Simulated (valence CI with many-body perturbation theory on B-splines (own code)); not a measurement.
At4+ in three bases

Computed by relativistic CI+MBPT: three valence electrons over a frozen Dirac-Fock core [Xe] 4f14 5d10, radial functions for each j: 9 s, 9 p, 8 d, 6 f, 3 g, 1 h, with the one-electron correlation potential Σ1, the two-electron term Σ2, the three-electron term Σ3, Breit, model QED; selected CI, second order for the rest, scaled by the run's own slope (own B-spline code, finite nucleus).

No measured spectrum was set against this ion. As an estimate, levels hold to about 250 cm⁻¹ or 0.2 % of their energy and the worst to 1 %, as in measured heavy ions of charge 2 to 7; those with d or f electrons hold less well. The list stops below the first excitations out of the core.

The reference run has the lowest level 6s²6p ²P°_1/2 and an ionisation energy of 50.6996 eV. Its largest variational space holds 7613 state functions.

Names give the largest LS component (configuration and term), which can be under half, so a name can repeat, a term be missing and a line seem to break the LS rules; names also repeat where a configuration has a term twice. Letters in brackets count levels of one name in rising energy.

Changed runs:
A. basis 6 s, 6 p, 5 d, 3 f, 1 g
B. basis 5 s, 5 p, 4 d, 2 f

Excitation energies of the reference run in cm⁻¹, and shifts in cm⁻¹:

| Level | Reference | A | B |
| --- | --- | --- | --- |
| 6s²6p ²P°_3/2 | 36237 | -11 | -39 |
| 6s6p² ⁴P_1/2 | 93744 | -74 | -224 |
| 6s6p² ⁴P_3/2 | 117924 | -127 | -377 |
| 6s6p² ⁴P_5/2 [a] | 127022 | -70 | -223 |
| 6s6p² ²D_3/2 | 139365 | +16 | -8.5 |
| 6s6p² ²P_1/2 | 148284 | +95 | +230 |
| 6s6p² ⁴P_5/2 [b] | 158095 | -45 | -168 |
| 6s²6d ²D_3/2 | 166477 | +139 | +263 |
| 6s²7s ²S_1/2 | 174469 | -91 | -226 |
| 6s²6d ²D_5/2 | 175773 | +140 | +275 |
| 6s6p² ²S_1/2 | 187324 | +147 | +293 |
| 6s6p² ²P_3/2 | 188046 | +100 | +233 |
| Ionisation energy (eV) | 50.6996 | -0.0202 | -0.0503 |

Run times: 3 timed runs behind this needed 76 s to 1.7 min of wall time each, on one thread of Arm Neoverse V1. The hosts were shared, so the times are rough.
